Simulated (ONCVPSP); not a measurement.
**Hardness and transferability of assorted potentials**

Generated with ld1.x 7.5 (TM, RRKJ, ultrasoft, PAW), atompaw 4.2 or ONCVPSP 4.0.1. The cutoff is in Ry: for ld1.x and atompaw files where the sum of valence levels is converged to 10 mRy in a Bessel basis, for ONCV files where the hardest occupied wave has 1 mHa per electron of residual kinetic energy. The error is the largest all-electron minus pseudo excitation energy over each file’s own test configurations (ionisations up to +4, promotions, holes and added fractions of an electron), all of which were solved. The labels leave out finer settings (local radius, basis sizes, second energies), which also bear on the numbers. Spin-polarised tests are not counted. The rows are a selection from randomly drawn settings: files with unsolved tests, undetermined cutoffs or missed reference levels are left out.

A true bound ghost makes a file unfit for plane-wave use even where its test errors are small: the radial tests pick states by their node count and pass the ghost by.

```tsv
element	potential	cutoff (Ry)	largest error (meV)	bound ghosts
F	ONCV, LDA (Perdew-Wang 92), scalar-relativistic, rc 0.65/1.05/0.85 (spd), local smoothed, core correction yes, reference 2s2 2p5, qcut 12.4/16.6/9.8, projectors 2/3/2	145	+125	none
Al	ONCV, PBE, scalar-relativistic, rc 2.35/2.90 (sp), local smoothed, core correction no, reference 3s2 3p1, qcut 2.2/2.3, projectors 2/2	30	-3.4	none
Ti	ONCV, PBEsol, scalar-relativistic, rc 3.15/1.25/2.05 (spd), local smoothed, core correction yes, reference 3p6 3d2 4s2, qcut 2.4/13.2/8.6, projectors 2/2/1	78	-52	s
V	ONCV, PBEsol, non-relativistic, rc 2.90/3.00/2.40 (spd), local d, core correction yes, reference 3d3 4s2, qcut 2.7/2.7/7.6, projectors 2/2/0	39	-299	none
Sr	ONCV, LDA (Perdew-Wang 92), scalar-relativistic, rc 2.40/1.80/1.80 (spd), local d, core correction yes, reference 4s2 4p6 5s2, qcut 5/6.3/5.6, projectors 2/1/0	26	-9.9	none
W	ONCV, PBE, scalar-relativistic, rc 1.85/1.65/2.35 (spd), local smoothed, core correction yes, reference 5s2 5p6 5d5 6s1, qcut 7.7/9.3/6.1, projectors 3/1/2	53	+3.5	none
Po	ONCV, LDA (Perdew-Zunger), fully relativistic, rc 1.50/1.65/1.10 (spd), local smoothed, core correction yes, reference 5s2 5p6 5d10 6s2 6p1, qcut 9.2/6.5/9.5, projectors 2/2/2	61	-3.5	s
Np	ONCV, PBE, scalar-relativistic, rc 2.20/2.55/4.00/1.15 (spdf), local f, core correction no, reference 5f3.5 6s2 6p6 6d1.5 7s2, qcut 4.3/6.7/3.9/9.8, projectors 3/1/1/0	217	-47	p, d
```

**Question.** Fill in the row for Mo: ONCV, PBEsol, scalar-relativistic, rc 1.45/2.00/1.85/1.95 (spdf), local smoothed, core correction no, reference 4s2 4p6 4d5.5 5s0.5, qcut 8.2/6.3/5.7/5.2, projectors 2/1/2/2.

**Answer.** cutoff 51 Ry, largest error -3.3 meV, bound ghosts: none.

Run times: 9 timed runs behind this needed 2.5 to 9.7 s of wall time each (median 4.8 s), on one thread (processor not recorded).
